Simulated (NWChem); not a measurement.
System: InH3OF2; SMILES of its parts O.[F][InH][F]

```xyz
7

In    -0.4039    -0.2235     0.0000
H     -1.5563    -1.4762     0.0000
F      0.2189     0.8654    -1.5709
F      0.2189     0.8654     1.5709
O      1.9191    -0.4810     0.0000
H      1.9190     0.1384    -0.7751
H      1.9190     0.1384     0.7751
```
Atoms are numbered in this order, from 1.

Level: PBE-D3(BJ)/def2-SVP with def2 effective core potentials on In (NWChem), optimised geometry, unscaled harmonic frequencies. def2 effective core potentials on In; no spin-orbit coupling.

Problem. List the harmonic frequencies with IR intensities, and the thermochemistry.

Solution. 
```
frequency (cm⁻¹)  IR intensity (km/mol)
----------------  ---------------------
67                                  1.1
147                                14.5
170                                75.5
291                                17.8
387                                72.9
406                                47.5
486                                81.8
548                                31.8
552                                34.0
758                                 8.6
769                               383.2
1606                               52.1
1835                               57.0
3450                               62.9
3513                              162.4
```

| Quantity | Value |
|---|---|
| zero-point energy | 21.4 kcal/mol |
| thermal correction to the enthalpy at 298.15 K (with zero-point energy) | 26.2 kcal/mol |
| heat capacity Cv | 21.4 cal/(mol K) |
| entropy at 298.15 K and 1 atm (symmetry number 1) | 82.9 cal/(mol K) |

Rigid rotor and harmonic oscillator; modes under 100 cm⁻¹ make the entropy uncertain.
